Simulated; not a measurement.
Reactions of `CCC[O][AlH2]`.

Isolated molecules relaxed with PBE0-D4/def2-TZVP; ΔE leaves out vibrations. CCSD(T)/CBS adds triple-zeta CCSD(T) − MP2 to the extrapolated MP2 energy (def2 sets, frozen cores). This one scheme is used for every species. Functionals use def2-TZVPP. For Ga outer-core shells are correlated without core-valence functions, which leaves a few kJ/mol of doubt a bond. Scalar relativity is left out up to krypton. One conformer a species, not always the lowest. Close contacts that the SMILES don't draw, and that count in the energies: S···Al 2.54 Å in `[AlH2][O]CS`.

```json
{"reaction": "`CCC[O][AlH2]` + `[OH][Ga]([F])[Cl]` → `C[O][Ga]([F])[Cl]` + `CC[O][AlH2]`", "CCSD(T)/CBS(def2) (eV)": "0.63"}
{"reaction": "`CCC[O][AlH2]` + `N[SiH2][SiH3]` → `[AlH2][NH][SiH2][SiH3]` + `CCCO`", "CCSD(T)/CBS(def2) (eV)": "0.30"}
{"reaction": "`CCC[O][AlH2]` + `[SiH3]S` → `[AlH2][S][SiH3]` + `CCCO`", "CCSD(T)/CBS(def2) (eV)": "0.12"}
{"reaction": "`CCC[O][AlH2]` → `C[CH2][Al]([CH3])[OH]`", "CCSD(T)/CBS(def2) (eV)": "?"}
{"reaction": "`CCC[O][AlH2]` + `CC(N)=S` → `CC(=S)[NH][AlH2]` + `CCCO`", "CCSD(T)/CBS(def2) (eV)": "?"}
{"reaction": "`CCC[O][AlH2]` + `CBO` → `CBOCC` + `C[O][AlH2]`", "CCSD(T)/CBS(def2) (eV)": "0.53"}
{"reaction": "`CCC[O][AlH2]` + `N[SiH3]` → `[AlH2][NH][SiH3]` + `CCCO`", "CCSD(T)/CBS(def2) (eV)": "0.30"}
{"reaction": "`CCC[O][AlH2]` + `[OH][AlH2]` → `[AlH2][O][AlH2]` + `CCCO`", "CCSD(T)/CBS(def2) (eV)": "-0.24"}
{"reaction": "`CCC[O][AlH2]` → `CO[CH2][AlH][CH3]`", "CCSD(T)/CBS(def2) (eV)": "1.78"}
{"reaction": "`CCC[O][AlH2]` + H₂S → `[AlH2][O]CS` + ethane", "CCSD(T)/CBS(def2) (eV)": "?"}
```

**Question.** Fill in the missing values. (Best estimate.)

**Answer.** The calculation gave: `CCC[O][AlH2]` → `C[CH2][Al]([CH3])[OH]`: -1.25 eV; `CCC[O][AlH2]` + `CC(N)=S` → `CC(=S)[NH][AlH2]` + `CCCO`: +0.48 eV; `CCC[O][AlH2]` + H₂S → `[AlH2][O]CS` + ethane: -0.06 eV.

Largest T1 diagnostic: 0.017, for `CC(=S)[NH][AlH2]`.

Wall-clock times of runs on species here (3 to 14 atoms): PBE0-D4/def2-TZVPP single point (23 runs), 0.25 to 7.5 s each on 2 to 4 threads; PBE0-D4/def2-TZVP relaxation (23 runs), 0.6 s to 1.9 min each on 2 to 4 threads; CCSD(T)/def2-TZVPP single point (23 runs), 0.3 s to 6.3 min each on 2 to 4 threads, plus one NVIDIA H100 GPU for one of the runs; PBE0-D4/def2-TZVP vibrational analysis (20 runs), 2.9 s to 5 min each on 2 to 4 threads. They ran on various AMD EPYC, Arm Neoverse and Intel Xeon processors (where recorded). Some hosts and some GPUs were shared with other jobs. The program was a development build.
